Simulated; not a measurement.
Reactions of CH5BOZn, SMILES `C[BH][Zn][OH]`.

Gas-phase electronic energies from the program, PBE0-D4/def2-TZVP geometries. CBS: MP2 limit from def2 TZ/QZ plus the TZ coupled-cluster correction, frozen cores. This one scheme is used for every species. Functionals use def2-TZVPP. Triplets are unrestricted, without spin–orbit coupling. For Se outer-core shells are correlated without core-valence functions, which leaves a few kJ/mol of doubt a bond. Scalar relativity is left out up to krypton. Each species was taken in one conformer, which may not be the lowest.

| reaction | PBE0-D4 (kJ/mol) | ωB97M-V (kJ/mol) | CCSD/CBS(def2) (kJ/mol) | ωB97X-V (kJ/mol) |
| --- | --- | --- | --- | --- |
| `C[BH][Zn][OH]` + `O[SiH3]` → `[OH][Zn][O][SiH3]` + `BC` | -51 | -57 | -71 | -64 |
| `C[BH][Zn][OH]` + CH₃OH → `C[O][Zn][OH]` + `BC` | -21 | -26 | -36 | -33 |
| `C[BH][Zn][OH]` → `[CH2]` (triplet) + `[BH2][Zn][OH]` | 486 | 488 | 472 | 493 |
| `C[BH][Zn][OH]` + `FC([SiH3])S` → `CSC(F)[SiH3]` + `[BH2][Zn][OH]` | 55 | 53 | 51 | 49 |
| `C[BH][Zn][OH]` + CH₃SH → `C[S][Zn][OH]` + `BC` | -84 | -85 | -94 | -87 |
| `C[BH][Zn][OH]` + H₂S → `[OH][Zn][SH]` + `BC` | -97 | -98 | -107 | -100 |
| `C[BH][Zn][OH]` + H₂ → `C[BH][ZnH]` + H₂O | 36 | 40 | 42 | 42 |
| `C[BH][Zn][OH]` + H₂Se → `[OH][Zn][SeH]` + `BC` | -114 | -115 | -128 | -117 |
| `C[BH][Zn][OH]` + NH₃ → `[NH2][Zn][OH]` + `BC` | -11 | -16 | -23 | -20 |
| `C[BH][Zn][OH]` + H₂ → `[BH2][Zn][OH]` + CH₄ | -16 | -18 | -24 | -21 |

(1) Give the CCSD(T)/CBS values in the same order. (An estimate is asked.)

Largest T1 diagnostic: 0.017, for `C[O][Zn][OH]`.

Answers

(1) Computed: -67, -34, 484, 51, -92, -105, 46, -124, -21, -19 kJ/mol.

Wall-clock times of runs on species here (2 to 12 atoms): PBE0-D4/def2-TZVPP single point (22 runs), 0.05 to 3.8 s each; B97M-V/def2-TZVPP single point (20 runs), 0.15 to 12 s each; wB97M-V/def2-TZVPP single point (22 runs), 0.15 to 16 s each; PBE0-D4/def2-TZVP vibrational analysis (20 runs), 0.15 s to 2.3 min each. They ran on 2 to 4 threads of various AMD EPYC, Arm Neoverse and Intel Xeon processors (where recorded). Some hosts were shared with other jobs. The program was a development build.
